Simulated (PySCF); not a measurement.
# Spin-rotation constants: `CSC[C+]1C=CCO1`, [C6H9OS]+, charge +1

Geometry:
```csv
atom,x (Å),y (Å),z (Å)
C1,2.505,0.309,-0.400
S2,1.526,-1.198,-0.562
C3,0.695,-1.221,1.083
C4,-0.410,-0.443,0.528
C5,-1.568,-0.921,-0.170
C6,-2.270,0.162,-0.555
C7,-1.551,1.373,-0.093
O8,-0.409,0.869,0.592
H9,2.964,0.489,-1.369
H10,3.276,0.164,0.351
H11,1.861,1.145,-0.136
H12,1.286,-0.722,1.845
H13,0.441,-2.241,1.354
H14,-1.793,-1.956,-0.338
H15,-3.194,0.195,-1.099
H16,-2.131,1.981,0.612
H17,-1.235,2.029,-0.913
```

Total charge +1.

The calculation used GIAO X3LYP/3-21G magnetisability, rotational g tensor and spin-rotation constants, non-relativistic, gas phase in PySCF 2.14.0. Geometry: GFN2-xTB.

For an ion the centre-of-mass motion in the field is neglected.

Task: Give the nuclear spin-rotation constants along the inertial axes (H = +C I·J) beside the isotropic shieldings.

Result: Rotational constants 3.4233, 1.2724, 1.1278 GHz. A star marks the isotopologue with that one atom substituted, in its own axes.
```csv
atom,isotope,Caa (kHz),Cbb (kHz),Ccc (kHz),mean (kHz),σ (ppm)
H9,1H,-0.380,-0.151,-0.035,-0.189,30.7
H10,1H,-0.204,-0.175,-0.064,-0.148,30.5
H11,1H,-0.134,-0.116,-0.155,-0.135,31.1
H12,1H,-0.377,-0.116,-0.054,-0.182,29.4
H13,1H,-0.429,0.005,-0.135,-0.186,28.9
H14,1H,-0.437,0.090,-0.153,-0.167,26.3
H15,1H,0.063,-0.145,-0.083,-0.055,24.9
H16,1H,-0.157,-0.117,-0.075,-0.117,26.8
H17,1H,-0.433,-0.043,-0.053,-0.176,26.9
C1,13C*,0.432,0.115,0.130,0.226,183.8
S2,33S*,0.754,0.234,0.273,0.420,579.6
C3,13C*,0.414,0.169,0.149,0.244,171.7
C4,13C*,1.171,0.472,0.279,0.641,45.0
C5,13C*,0.850,0.416,0.208,0.491,89.9
C6,13C*,1.133,0.479,0.229,0.614,56.0
C7,13C*,0.582,0.270,0.227,0.360,127.2
O8,17O*,-0.924,-0.288,-0.157,-0.456,131.1
```
For the geometry as given, no vibrational averaging.

Timing: the PySCF run behind this (17 atoms in its input) needed 22 s on one thread of Arm Neoverse N1, with a peak memory of 0.57 GiB. The host was shared with other jobs.
